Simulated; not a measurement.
All-electron atom: the potassium ion K+ in [Ar] (the NIST ground configuration). Method: Dirac Kohn-Sham, PBE, spin-unpolarised, spherical densities, point nucleus; computed with a radial shooting solver on a logarithmic mesh with Libxc functionals.

Radial electron density D(r) = 4 pi r^2 rho(r):

```
   r/bohr * D(r) (the largest magnitude, 22.8, reaches the edge; | marks zero)
 0.006127 |   *
 0.007726 |     *
 0.009822 |        *
  0.01249 |             *
  0.01587 |                   *
  0.02018 |                          *
  0.02565 |                                  *
  0.03261 |                                          *
  0.04146 |                                                 *
  0.05228 |                                                     *
  0.06646 |                                                   *
  0.08449 |                                              *
   0.1074 |                                       *
   0.1365 |                                     *
   0.1736 |                                          *
   0.2207 |                                                  *
   0.2805 |                                                      *
   0.3538 |                                               *
   0.4497 |                              *
   0.5717 |                *
   0.7268 |            *
   0.9239 |              *
    1.175 |               *
    1.493 |           *
    1.898 |      *
    2.394 | *
    3.043 |*
    3.869 *
    4.918 *
```

D(r) has 3 maxima, at r = 0.0553, 0.272, 1.11 bohr, and minima at 0.131, 0.721 bohr, inside which lie 2.16, 10.34 electrons.

Run time: the calculation behind this needed 0.07 s on one thread (processor not recorded).
